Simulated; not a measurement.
Start from `C[CH2][In]([F])[F]` and change one element to get `C[CH2][Ga]([F])[F]`.

PBE0-D4/def2-TZVP geometries, multiplicity 1. Each molecule was computed in one conformer, which needn't be the lowest.

Elements past krypton have def2 core potentials. Scalar relativity is left out up to krypton.

```tsv
property	`C[CH2][In]([F])[F]`
LUMO energy (PBE0/def2-TZVPP) / eV	-1.64
HOMO–LUMO gap (ωB97M-V/def2-TZVPP) / eV	10.97
HOMO energy (PBE/def2-TZVPP) / eV	-7.31
HOMO energy (B3LYP/def2-TZVPP) / eV	-8.44
size of the dipole moment (B3LYP/def2-TZVPP) / D	5.06
HOMO energy (ωB97M-V/def2-TZVPP) / eV	-10.80
```

Problem. What does the change do to each property? (An estimate is asked.)

Solution. The program gave:
```
                                        property  `C[CH2][Ga]([F])[F]`  shift
              LUMO energy (PBE0/def2-TZVPP) / eV                 -0.73   0.91
         HOMO–LUMO gap (ωB97M-V/def2-TZVPP) / eV                 12.10   1.13
               HOMO energy (PBE/def2-TZVPP) / eV                 -7.56  -0.25
             HOMO energy (B3LYP/def2-TZVPP) / eV                 -8.72  -0.28
size of the dipole moment (B3LYP/def2-TZVPP) / D                  3.79  -1.27
           HOMO energy (ωB97M-V/def2-TZVPP) / eV                -11.13  -0.33
```

With PBE0 the HOMO falls by 0.28 eV and the LUMO rises by 0.91 eV, so the gap widens by about 1.19 eV. PBE moves the HOMO by -0.25 eV and ωB97M-V by -0.33 eV. Dipoles are sizes alone; their direction can turn.

B3LYP here is the variant with VWN-RPA as its local correlation; programs differ in this.

Positive LUMOs are unbound, so they and the gaps depend on the basis.

Wall-clock times of runs on species here (10 atoms): PBE0-D4/def2-TZVPP single point (2 runs), 2.9 to 3.1 s each; B97M-V/def2-TZVPP single point (2 runs), 11 s each; wB97M-V/def2-TZVPP single point (2 runs), 12 s each; PBE0-D4/def2-TZVP relaxation (2 runs), 52 to 65 s each; PBE0-D4/def2-TZVP vibrational analysis (2 runs), 2.6 min each. They ran on 4 threads of Arm Neoverse V1. The hosts were shared, and the program was a development build.
